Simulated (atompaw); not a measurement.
# Plane-wave convergence, PAW (atompaw) potential for plutonium

```
Element                 : Pu
Generator               : atompaw 4.2.0.5
Type                    : PAW
Functional              : PBE
Relativity              : scalar-relativistic
Frozen core             : [Xe] 4f14 5d10
Valence charge          : 16
Reference configuration : 5f6 6s2 6p6 6d0 7s1.5 7p0 (charge +0.5)
Partial waves           : 6s (bound): rc 2.55 bohr; 7s (bound): rc 2.80 bohr; 6p (bound): rc 2.80 bohr; 7p (bound, empty): rc 2.60 bohr; 6d (bound, empty): rc 3.00 bohr; 6d channel at 3.35 Ry: rc 3.00 bohr; 5f (bound): rc 3.00 bohr; 5f channel at 3.5 Ry: rc 3.00 bohr
Local potential         : bessel scheme, radius 2.95 bohr
Core correction         : smooth core density matched at 2.20 bohr
Augmentation charge     : sinc compensation charge, radius 2.55 bohr; PAW radius 3.00 bohr; waves and projectors: custom rrkj gramschmidtortho
```

The pseudo-atom Hamiltonian at the reference potential is diagonalised in spherical Bessel functions j_l(qr) that vanish at 20 bohr, with q² up to the cutoff. All-electron valence levels (Ry): 6s -3.8202, 7s -0.4635, 6p -1.8634, 7p -0.2145, 6d -0.2893, 5f -0.3605.

Q: How do the lowest levels (Ry) of each channel move with the cutoff, and are there ghosts?

A:

| cutoff (Ry) | s #1 | s #2 | p #1 | p #2 | p #3 | d #1 | d #2 | f #1 | Σ f·Δε (mRy) |
| --- | --- | --- | --- | --- | --- | --- | --- | --- | --- |
| 8 | -3.8185 | -0.4371 | -1.8576 | -0.2021 | -0.0264 | -0.2849 | -0.0356 | -0.1836 | 1138.7 |
| 12 | -3.8197 | -0.4623 | -1.8631 | -0.2090 | -0.0289 | -0.2892 | -0.0360 | -0.3548 | 38.4 |
| 15 | -3.8200 | -0.4631 | -1.8632 | -0.2132 | -0.0304 | -0.2892 | -0.0360 | -0.3603 | 3.5 |
| 21 | -3.8202 | -0.4634 | -1.8633 | -0.2144 | -0.0309 | -0.2893 | -0.0360 | -0.3604 | 1.1 |
| 25 | -3.8202 | -0.4634 | -1.8634 | -0.2144 | -0.0309 | -0.2893 | -0.0360 | -0.3605 | 0.4 |
| 35 | -3.8202 | -0.4634 | -1.8634 | -0.2144 | -0.0309 | -0.2893 | -0.0360 | -0.3605 | 0.1 |
| 400 | -3.8202 | -0.4634 | -1.8634 | -0.2144 | -0.0309 | -0.2893 | -0.0360 | -0.3605 | 0.0 |

Result: no extra level below or beside the all-electron valence levels (s, p, d, f tested); 10 mRy is reached at 15 Ry and 1 mRy at 25 Ry.

The atompaw run behind this took 25 s on one thread (processor not recorded).
